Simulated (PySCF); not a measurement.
This PySCF input asks for the NMR shieldings of `C[Si@@H](F)[C@@H](Br)[SiH2]C(F)(F)F`, C3H7BrF4Si2; the geometry comes from GFN2-xTB.

```python
import basis_set_exchange as bse
import numpy as np
from pyscf import gto, dft
from pyscf.prop import nmr

atoms = """
C    -2.984560    0.107413    0.313684
Si   -1.284137   -0.594737   -0.102532
F    -1.024108   -0.441051   -1.684229
C     0.083697    0.488418    0.700553
Br   -0.212595    0.461650    2.656496
Si    1.903669   -0.009697    0.515012
C     2.338901    0.022655   -1.377035
F     3.671595    0.076539   -1.576467
F     1.821698    1.086173   -2.021753
F     1.908462   -1.071550   -2.030033
H    -3.072459    1.145475   -0.001212
H    -3.187352    0.066830    1.379626
H    -3.765038   -0.452476   -0.192802
H    -1.057734   -1.993365    0.220341
H    -0.062149    1.532962    0.420760
H     2.788769    0.972907    1.138116
H     2.126342   -1.386116    0.950913
"""
names = dict.fromkeys(["C", "Si", "F", "Br", "H"], "pcSseg-1")
basis = {el: gto.basis.parse(bse.get_basis(n, elements=[el], fmt="nwchem")) for el, n in names.items()}
mol = gto.M(atom=atoms, basis=basis, charge=0, verbose=0)
mf = dft.RKS(mol, xc="PBE0")
mf.grids.level = 2
mf.grids.alignment = dft.numint.BLKSIZE   # the property module wants whole blocks of grid points
mf.conv_tol = 1e-9
mf.kernel()

calc = nmr.RKS(mf)   # GIAO
C = mf.mo_coeff
Co = C[:, mf.mo_occ > 0]
resp = mf.gen_response(singlet=True, hermi=2)
def vind(x):   # induced exchange potential for any number of trial vectors
    d = np.einsum("pi,xij,qj->xpq", C, 2 * x.reshape(-1, C.shape[1], Co.shape[1]), Co, optimize=True)
    return np.einsum("xpq,pi,qj->xij", resp(d - d.transpose(0, 2, 1)), C, Co, optimize=True).ravel()
mo1, _ = nmr.rhf.solve_mo1(calc, with_cphf=vind)
sigma = calc.kernel(mo1)
for i, s in enumerate(sigma):   # ppm
    w = np.linalg.eigvalsh((s + s.T) / 2)
    print("%2d %-2s iso %8.1f  s11 %8.1f  s22 %8.1f  s33 %8.1f" % (i, mol.atom_pure_symbol(i), w.mean(), *w))
```

Question: What are the results?

Answer: 
```
 0 C  iso    188.9  s11    182.7  s22    186.7  s33    197.5
 1 Si iso    337.4  s11    287.1  s22    357.2  s33    368.1
 2 F  iso    358.7  s11    335.2  s22    362.0  s33    379.0
 3 C  iso    166.5  s11    142.7  s22    154.0  s33    202.7
 4 Br iso   2483.0  s11   2153.7  s22   2243.9  s33   3051.4
 5 Si iso    393.3  s11    367.0  s22    386.3  s33    426.5
 6 C  iso     49.7  s11     47.1  s22     48.4  s33     53.7
 7 F  iso    244.3  s11    145.1  s22    256.5  s33    331.2
 8 F  iso    243.7  s11    144.7  s22    259.6  s33    326.9
 9 F  iso    242.3  s11    146.7  s22    253.5  s33    326.7
10 H  iso     31.2  s11     26.8  s22     29.1  s33     37.7
11 H  iso     30.9  s11     24.7  s22     31.4  s33     36.7
12 H  iso     31.1  s11     26.4  s22     27.6  s33     39.4
13 H  iso     26.6  s11     24.1  s22     24.7  s33     31.1
14 H  iso     29.0  s11     23.4  s22     27.5  s33     36.1
15 H  iso     27.1  s11     22.5  s22     26.6  s33     32.3
16 H  iso     27.4  s11     23.7  s22     26.5  s33     31.9
```

These numbers come from an equivalent density-fitted implementation of the same equations, which agrees with the script to about 0.01 ppm for H and up to a few tenths of a ppm for heavy atoms, so last digits may differ.

Relativistic effects, spin–orbit coupling among them, are left out; they matter for Br and for the light atoms bonded to it.

Size and cost of the density-fitted run: 243 basis functions, 120 s wall time on 1 thread of an Arm Neoverse N1, shared host; peak memory 1.2 GiB.
